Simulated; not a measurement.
The same molecule with X = Ti, Zr, Hf. PBE0-D4/def2-TZVP geometries, multiplicity 1. Each molecule was computed in one conformer, which needn't be the lowest.

Elements past krypton have def2 core potentials. Scalar relativity is left out up to krypton. Spin–orbit coupling is left out; it splits and shifts lone-pair levels of the heavy atoms by tenths of an eV.

```csv
X,molecule,mean X–Cl bond length / Å,mean X–Se bond length / Å,LUMO energy (B3LYP/def2-TZVPP) / eV,HOMO energy (ωB97M-V/def2-TZVPP) / eV,LUMO energy (PBE0/def2-TZVPP) / eV
Ti,`C[Se][Ti]([Cl])([Cl])[Se]C`,2.183,2.385,-3.32,-8.95,-3.13
Zr,`C[Se][Zr]([Cl])([Cl])[Se]C`,2.341,2.522,-2.53,-9.22,-2.36
```

Give the row for X = Hf, `C[Se][Hf]([Cl])([Cl])[Se]C`. (Best estimate.)

The program gave:
| X | molecule | mean X–Cl bond length / Å | mean X–Se bond length / Å | LUMO energy (B3LYP/def2-TZVPP) / eV | HOMO energy (ωB97M-V/def2-TZVPP) / eV | LUMO energy (PBE0/def2-TZVPP) / eV |
| --- | --- | --- | --- | --- | --- | --- |
| Hf | `C[Se][Hf]([Cl])([Cl])[Se]C` | 2.331 | 2.542 | -2.40 | -8.95 | -2.23 |

From Ti to Hf the mean X–Cl bond length isn't monotonic: highest at Zr, lowest at Ti; the mean X–Se bond length rises at each step, by 0.157 Å in all; the LUMO energy (B3LYP/def2-TZVPP) rises at each step, by 0.92 eV in all; the HOMO energy (ωB97M-V/def2-TZVPP) isn't monotonic: highest at Ti, lowest at Zr; the LUMO energy (PBE0/def2-TZVPP) rises at each step, by 0.90 eV in all.

B3LYP here is the variant with VWN-RPA as its local correlation; programs differ in this.

Wall-clock times of runs on species here (13 atoms): PBE0-D4/def2-TZVPP single point (3 runs), 4.8 to 5 s each; B97M-V/def2-TZVPP single point (3 runs), 4.7 to 8 s each; wB97M-V/def2-TZVPP single point (3 runs), 7.5 to 11 s each; PBE0-D4/def2-TZVP relaxation (3 runs), 33 to 99 s each; PBE0-D4/def2-TZVP vibrational analysis (3 runs), 1.9 to 2.4 min each. They ran on one NVIDIA H100 GPU, with 4 threads of AMD EPYC 7R13. The hosts and some GPUs were shared, and the program was a development build.
